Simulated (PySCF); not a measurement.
C$_{4}$H$_{11}$Ge (SMILES CC(C)[CH][GeH3]), doublet, geometry from GFN2-xTB.

PySCF was given this input:
```python
from pyscf import gto, scf

mol = gto.M(
    atom='''
C    -1.97700672   -0.98030172   -1.16148263
C    -1.42317088   -0.42058511    0.16035217
C    -2.55991540    0.21731044    0.96497003
C    -0.35012725    0.56300112   -0.11922299
Ge    1.50824807    0.17356608    0.04396338
H    -2.75193680   -1.71655844   -0.95973777
H    -2.40243881   -0.17875974   -1.76119779
H    -1.18086343   -1.45516813   -1.73091326
H    -1.00765958   -1.25844953    0.73321782
H    -2.99800743    1.04456072    0.41034868
H    -2.18526893    0.59700941    1.91286644
H    -3.33763283   -0.51596511    1.16719071
H    -0.67540273    1.51113547   -0.52309340
H     2.32298182    1.42330078    0.01038261
H     2.02651158   -0.71839087   -1.05068259
H     1.78710068   -0.56337778    1.31709077
''',
    basis='sto-3g',
    spin=1,
    verbose=3,
)

mf = scf.UHF(mol)
mf = mf.density_fit(auxbasis='def2-universal-jkfit')
mf.kernel()
```

Q: What does this run give for the HOMO energy, number of basis functions, Mulliken (on the basis functions themselves) charges in atom order, nuclear repulsion energy?

A: 
```
Item                                                                                                                                                                                                                        Value
------------------------------------------------------------------  -------------------------------------------------------------------------------------------------------------------------------------------------------------
HOMO energy                                                                                                                                                                                                              -7.93 eV
number of basis functions                                                                                                                                                                                                      49
Mulliken (on the basis functions themselves) charges in atom order  C1 -0.18, C2 -0.03, C3 -0.18, C4 -0.21, Ge5 0.57, H6 0.06, H7 0.06, H8 0.05, H9 0.04, H10 0.06, H11 0.06, H12 0.06, H13 0.04, H14 -0.13, H15 -0.13, H16 -0.13
nuclear repulsion energy                                                                                                                                                                                              340.2873 Eh
```

These values belong to the state on which the SCF converged, which isn't shown to be the lowest.
